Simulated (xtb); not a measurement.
Harmonic IR lines of one isomer of C5H8, unscaled. Computed with GFN2-xTB (xtb).

wavenumber (cm⁻¹): 251 (vw), 786 (w), 859 (m), 1026 (w), 1076 (w), 1210 (m), 1326 (m), 1391 (vw), 1454 (m), 1487 (w), 2097 (s), 2996 (vs), 3006 (vw), 3012 (vs), 3049 (vs), 3060 (vs)

**Question.** Which structure gives these lines?
A. `C=C=C(C)C`
B. `C#CCCC`
C. `C=CCC=C`
D. `C#CC(C)C`

**Answer.** A, `C=C=C(C)C`
